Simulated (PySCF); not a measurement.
# Computed structure and properties of Yb(MeCOO)3

System: Yb(MeCOO)3 (singlet in the valence; each metal's 4f electrons, 13 of them, lie in its core potential, out of spins and levels); start: displaced along the imaginary mode (C3). Method: PySCF 2.14.0, RKS BP86, Yb lcecp-1-SVP with ECP59, O def2-SVP, C def2-SVP, H def2-SVP; non-relativistic Hamiltonian with scalar-relativistic core potentials where named; density fitting; no spin-orbit coupling.

Input of the relaxation:

```python
mol = gto.M(atom='''
Yb    -0.00000     0.00000     0.00367
O      1.99797     0.24998     1.10296
O      1.99630    -0.24122    -1.11649
C      2.64734     0.00703    -0.00876
C      4.15562    -0.00447     0.00171
H      4.56062    -0.02814    -1.02586
H      4.53309     0.87568     0.55872
H      4.49838    -0.90434     0.55488
O     -1.21548     1.60530     1.10296
O     -0.78924     1.84946    -1.11649
C     -1.32976     2.28914    -0.00876
C     -2.07394     3.60111     0.00171
H     -2.25594     3.96369    -1.02586
H     -3.02491     3.48793     0.55871
H     -1.46601     4.34788     0.55488
O     -0.78249    -1.85528     1.10296
O     -1.20706    -1.60824    -1.11649
C     -1.31758    -2.29618    -0.00876
C     -2.08168    -3.59664     0.00171
H     -2.30468    -3.93555    -1.02586
H     -1.50818    -4.36361     0.55871
H     -3.03237    -3.44354     0.55488''',
    basis={'Yb': 'lcecp-1-SVP', 'O': 'def2-SVP', 'C': 'def2-SVP', 'H': 'def2-SVP'},
    ecp={'Yb': 'lcecp-1-SVP'},
    charge=0, spin=0)
mf = dft.RKS(mol, xc='B88,P86')
mf.grids.atom_grid = (50, 194)  # f atoms: unpruned, at least (60, 302)
mf = mf.density_fit()  # fitting sets: Yb AutoAux, O def2-universal-JKFIT, C def2-universal-JKFIT, H def2-universal-JKFIT
mf.conv_tol = 1e-08; mf.max_cycle = 55
mf.kernel(dm0)  # dm0: converged density of the start geometry
# quasi-Newton relaxation in Cartesian coordinates to a largest gradient under 0.00045 Eh/bohr, steps kept in the point group
```

Run from Python with OMP_NUM_THREADS=4; the lines above give its settings. Where DIIS fails, smearing, a level shift and second-order steps follow.
It took 97 s on 4 threads of Arm Neoverse V2, on a shared host, from the converged density of the start.

Course of the relaxation:

```csv
step,energy above end (eV),largest force component within the symmetry (eV/Å)
0,0.1196,1.430
1,0.0089,0.406
2,0.0004,0.036
3,0.0002,0.017
4,0.0002,0.041
5,0.0000,0.009
6,0.0000,0.005
```

Relaxed geometry (C3):

```xyz
22

Yb    0.0000    0.0000   -0.0012
O     1.9932    0.2547    1.0724
O     1.9959   -0.2361   -1.0918
C     2.6449    0.0104   -0.0105
C     4.1529   -0.0053    0.0047
H     4.5598   -0.0297   -1.0222
H     4.5319    0.8750    0.5601
H     4.4930   -0.9070    0.5561
O    -1.2171    1.5988    1.0724
O    -0.7935    1.8465   -1.0918
C    -1.3315    2.2854   -0.0105
C    -2.0718    3.5992    0.0047
H    -2.2542    3.9638   -1.0222
H    -3.0237    3.4872    0.5600
H    -1.4610    4.3445    0.5561
O    -0.7761   -1.8535    1.0724
O    -1.2024   -1.6105   -1.0918
C    -1.3134   -2.2958   -0.0105
C    -2.0811   -3.5939    0.0047
H    -2.3056   -3.9340   -1.0222
H    -1.5082   -4.3622    0.5600
H    -3.0320   -3.4376    0.5561
```

```tsv
contact	Å
Yb1–O2 (MeCOO)	2.278
Yb1–O9 (MeCOO)	2.278
Yb1–O16 (MeCOO)	2.278
```

On the finer grid (75, 302):

```
HOMO                                                          : -6.76 eV
LUMO                                                          : -1.64 eV
Dipole about the centre of mass                               : 0.25 D
Set of Mulliken populations of Yb1 outside the core potential : s 2.39, p 6.40, d 1.19, f 0.05
D3(BJ) dispersion energy (not in the energies)                : -0.843 eV
```

```json
{"atom": "Yb1", "Mulliken (e)": "0.96", "Löwdin (e)": "0.48", "spin (e)": "0.00"}
{"atom": "O2", "Mulliken (e)": "-0.35", "Löwdin (e)": "-0.19", "spin (e)": "0.00"}
{"atom": "O3", "Mulliken (e)": "-0.35", "Löwdin (e)": "-0.18", "spin (e)": "0.00"}
{"atom": "C4", "Mulliken (e)": "0.18", "Löwdin (e)": "0.11", "spin (e)": "0.00"}
{"atom": "C5", "Mulliken (e)": "0.00", "Löwdin (e)": "-0.08", "spin (e)": "0.00"}
{"atom": "H6", "Mulliken (e)": "0.06", "Löwdin (e)": "0.05", "spin (e)": "0.00"}
{"atom": "H7", "Mulliken (e)": "0.07", "Löwdin (e)": "0.06", "spin (e)": "0.00"}
{"atom": "H8", "Mulliken (e)": "0.07", "Löwdin (e)": "0.06", "spin (e)": "0.00"}
{"atom": "O9", "Mulliken (e)": "-0.35", "Löwdin (e)": "-0.19", "spin (e)": "0.00"}
{"atom": "O10", "Mulliken (e)": "-0.35", "Löwdin (e)": "-0.18", "spin (e)": "0.00"}
{"atom": "C11", "Mulliken (e)": "0.18", "Löwdin (e)": "0.11", "spin (e)": "0.00"}
{"atom": "C12", "Mulliken (e)": "0.00", "Löwdin (e)": "-0.08", "spin (e)": "0.00"}
{"atom": "H13", "Mulliken (e)": "0.06", "Löwdin (e)": "0.05", "spin (e)": "0.00"}
{"atom": "H14", "Mulliken (e)": "0.07", "Löwdin (e)": "0.06", "spin (e)": "0.00"}
{"atom": "H15", "Mulliken (e)": "0.07", "Löwdin (e)": "0.06", "spin (e)": "0.00"}
{"atom": "O16", "Mulliken (e)": "-0.35", "Löwdin (e)": "-0.19", "spin (e)": "0.00"}
{"atom": "O17", "Mulliken (e)": "-0.35", "Löwdin (e)": "-0.18", "spin (e)": "0.00"}
{"atom": "C18", "Mulliken (e)": "0.18", "Löwdin (e)": "0.11", "spin (e)": "0.00"}
{"atom": "C19", "Mulliken (e)": "0.00", "Löwdin (e)": "-0.08", "spin (e)": "0.00"}
{"atom": "H20", "Mulliken (e)": "0.06", "Löwdin (e)": "0.05", "spin (e)": "0.00"}
{"atom": "H21", "Mulliken (e)": "0.07", "Löwdin (e)": "0.06", "spin (e)": "0.00"}
{"atom": "H22", "Mulliken (e)": "0.07", "Löwdin (e)": "0.06", "spin (e)": "0.00"}
```

The 4f levels lie in the core potential and are missing. Their spin isn't counted.

No frequency check is given for this geometry.

Taking off one MeCOO (charge -1, singlet; the rest: singlet) in vacuum, both parts rigid, costs 9.38 eV; the small basis without counterpoise inflates it. Most of it is the attraction of opposite charges; other ways to part are cheaper, and one spin state was tried for the rest.

Rigid scan of MeCOO along the line from its metal:

```tsv
distance to the donors' midpoint (Å)	energy (eV)
1.69	0.845
1.79	0.332
1.89	0.074
1.99	0.000
2.09	0.057
2.19	0.205
2.39	0.662
2.69	1.504
3.09	2.592
3.59	3.682
```

One start shape was tried, so this needn't be the lowest isomer.

An lcecp potential fixes the number of 4f electrons, so in runs with it no electron can move into or out of that shell.
